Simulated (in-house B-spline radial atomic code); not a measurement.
Whole-atom quantities along the 38-electron series, configuration [Kr] 4d2. Breit and QED terms are first order and not part of the total energy; the density at the nucleus is averaged over the nuclear charge. Computed with a B-spline radial code for spherical atoms: Dirac-Hartree-Fock, average of the configuration, finite nuclei.

For ions that NIST doesn't list, the configuration is carried over from the isoelectronic series.

```csv
ion,Z,E/Z² (Eh),Σ<r²> (bohr²),n(0)/Z³ (bohr⁻³),Lamb diamagnetic shielding (ppm),repulsion over attraction,Breit energy (eV),vacuum polarisation (eV),Dirac less non-relativistic energy (Eh)
Db67+,105,-3.2459,1.023,13.724,15278.3,0.060765,1556.22,-497.69,-4541.28
Sg68+,106,-3.2623,0.99576,14.533,15572.1,0.059894,1612.79,-531.14,-4764.61
Bh69+,107,-3.2789,0.96942,15.401,15874.3,0.059028,1671.23,-567.01,-4998.04
Hs70+,108,-3.2958,0.94397,16.363,16185.8,0.058164,1731.66,-605.68,-5242.33
Mt71+,109,-3.313,0.91937,17.249,16504.7,0.057313,1793.96,-646.36,-5496.41
Ds72+,110,-3.3305,0.89557,18.246,16834,0.056463,1858.43,-690.29,-5762.41
Rg73+,111,-3.3484,0.87254,19.405,17175.1,0.055612,1925.22,-738.02,-6041.39
Cn74+,112,?,?,?,?,?,?,?,?
Fl76+,114,?,?,?,?,?,?,?,?
Mc77+,115,-3.4241,0.78744,24.809,18656.6,0.052245,2216.63,-967.03,-7290.22
Lv78+,116,-3.4441,0.76778,26.399,19060.2,0.051409,2296.19,-1035.56,-7639.2
Ts79+,117,?,?,?,?,?,?,?,?
Og80+,118,-3.4858,0.73021,30.08,19916.3,0.049737,2464.57,-1190.22,-8388.4
```

(1) Fill in the row of Cn74+.

(2) Fill in the row of Fl76+.

(3) Fill in the row of Ts79+.

(4) With what power of Z does the column «Dirac less non-relativistic energy (Eh)» change over this range?

Answers

(1) E/Z² (Eh): -3.3667; Σ<r²> (bohr²): 0.85024; n(0)/Z³ (bohr⁻³): 20.593; Lamb diamagnetic shielding (ppm): 17526.6; repulsion over attraction: 0.054768; Breit energy (eV): 1994.26; vacuum polarisation (eV): -788.98; Dirac less non-relativistic energy (Eh): -6332.61.

(2) E/Z² (Eh): -3.4045; Σ<r²> (bohr²): 0.80772; n(0)/Z³ (bohr⁻³): 23.26; Lamb diamagnetic shielding (ppm): 18266.1; repulsion over attraction: 0.053086; Breit energy (eV): 2139.81; vacuum polarisation (eV): -902.94; Dirac less non-relativistic energy (Eh): -6956.04.

(3) E/Z² (Eh): -3.4647; Σ<r²> (bohr²): 0.74871; n(0)/Z³ (bohr⁻³): 28.169; Lamb diamagnetic shielding (ppm): 19480.1; repulsion over attraction: 0.050573; Breit energy (eV): 2378.8; vacuum polarisation (eV): -1109.91; Dirac less non-relativistic energy (Eh): -8005.14.

(4) A fit of the logarithm of its size against log Z from Z = 105 to 118 has slope 5.26. An unscreened hydrogenic electron would give 4 at low Z; screening makes the apparent power larger near the neutral end, and relativity raises it again at high Z.

Cost: 26 timed runs behind this took 0.04 to 0.92 s of wall time each (median 0.29 s), on one thread (processor not recorded).
